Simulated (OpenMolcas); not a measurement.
Pa3+ among 8 point charges of -1 e arranged as a cube (Oh).

```json
{
  "Program": "OpenMolcas",
  "Method": "SS-CASPT2, IPEA 0.25 Eh, imaginary shift 0.1 Eh (closed shells correlated: 6s 6p)",
  "Basis": "ANO-RCC-VTZP [9s8p6d4f2g1h]",
  "Scalar Hamiltonian": "DKH2, point nucleus",
  "Active space": "2 electrons in 7 orbitals (5f)",
  "State averaging": "2S+1 = 3 even, 21 roots; 2S+1 = 1 even, 28 roots kept (CI in the orbitals of an earlier block)",
  "Spin-orbit coupling": "state interaction with AMFI integrals over the reference wave functions"
}
```

All point charges move together. At R = 2.31 Å the width of the lowest J multiplet is 1292 cm-1, and at R = 2.71 Å it is 629 cm-1.

**Question.** A third run gives 867 cm-1. What distance was it run at?

**Answer.** With a power law R^-n the two known points give n = -ln(629 / 1292) / ln(2.71 / 2.31) = 4.51. Then R = 2.31 × (1292 / 867)^(1/4.51) = 2.524 Å. The run was at 2.54 Å, so the estimate is off by -0.016 Å.

Roots that are degenerate in the reference are averaged as groups; the widest CASPT2 spread within a group is 780 cm-1 (the 3-fold group of multiplicity 1 near 14200 cm-1 above the lowest state of its run, R = 2.54). Shifts and gaps below about the spread of the groups concerned are not significant. Over all roots computed the reference weight is 0.80 to 0.93 in R = 2.31, 0.84 to 0.93 in R = 2.54, 0.84 to 0.93 in R = 2.71; the roots of lowest weight are the least certain, and an intruder state may touch them. Point charges carry no covalency, so the field is a model and not that of real ligands. No measured value stands beside these numbers.

Timing: 3 timed runs behind this needed 37 to 61 s of wall time each, on one thread (processor not recorded).
